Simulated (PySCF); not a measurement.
These 2 structures share the formula C7H5F3O2. Level of theory: PySCF 2.14.0, PBE0-D3(BJ)/def2-SVP geometry optimisation, gas phase. One conformer each; no zero-point energy, no entropy. No frequencies were run at this level. Point groups hold within 0.08 Å.

Question: Order them by energy at this level, lowest first, and give relative energies in kcal/mol.
A. `[OH:1][c:2]1[cH:3][cH:4][c:5]([O:6][C:7]([F:8])([F:9])[F:10])[cH:11][cH:12]1` with H–O1–C2–C3 0°, C4–C5–O6–C7 165° (4-(trifluoromethoxy)phenol)
B. `[O:1]=[C:2]1[CH2:3][C:4](=[O:5])[C@@H:6]([C:7]([F:8])=[C:9]([F:10])[F:11])[CH2:12]1` with C4–C6–C7–F8 68°, O1–C2–C3–C4 -171°, C2–C3–C4–O5 -174°, C3–C4–C6–C7 -145°, C4–C6–C12–C2 24°

Answer: A (0.0), B (40.0).

As drawn, the lower has an aromatic ring and an O–H bond, which the higher lacks; the higher has a C=O bond and a C=C bond outside aromatic rings, which the lower lacks.

| SMILES | E (Eh) | E rel (kcal/mol) | dipole (D) | point group | A, B, C (MHz) |
| --- | --- | --- | --- | --- | --- |
| Oc1ccc(OC(F)(F)F)cc1 | -718.47269 | 0.0 | 2.90 | C1 | 2763, 474.7, 436.2 |
| O=C1CC(=O)[C@@H](C(F)=C(F)F)C1 | -718.40891 | 40.0 | 1.11 | C1 | 1820, 526.9, 498.1 |

Cost: of two timed runs behind this (PBE0-D3(BJ)/def2-SVP geometry optimisation; inputs of 17 atoms), the shorter needed 3.4 min of wall time and the longer 6.1 min, on one thread (processor not recorded).
